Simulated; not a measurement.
Kinetic energies: the exact non-interacting value of the Kohn-Sham orbitals and orbital-free approximations, in hartree. Species: Po5+ [Xe] 4f14 5d10 6s1; Ga2+ [Ar] 3d10 4s1; Tc+ [Kr] 4d5 5s1. Method: non-relativistic Kohn-Sham, r2SCAN, spin-polarised, spherical densities, point nucleus; meta-GGA in the generalised Kohn-Sham scheme; computed with a radial shooting solver on a logarithmic mesh with Libxc functionals. Every spin shell is full or empty, so the densities are truly spherical. Functionals are evaluated on that one density, not self-consistently.

functional         Po5+     Ga2+      Tc+
exact           20671.3  1922.62  4204.76
Thomas-Fermi      19735   1802.6   3972.8
von Weizsacker   7203.9   939.44   1838.8
TF + vW           26939   2742.0   5811.6
TF + vW/9         20536   1907.0   4177.1
TF + vW/5         21176   1990.5   4340.5
LC94              20680   1921.6   4208.8
revAPBEK          20712   1927.8   4219.6
Perdew 92         20537   1907.2   4177.5
Thakkar           20511   1912.8   4184.1
Pearson           20505   1899.0   4165.1
DePristo-Kress    20634   1919.8   4202.9
Ernzerhof         20578   1914.3   4190.0

Cost: 3 timed runs behind this took 0.19 to 0.29 s of wall time each, on one thread (processor not recorded).
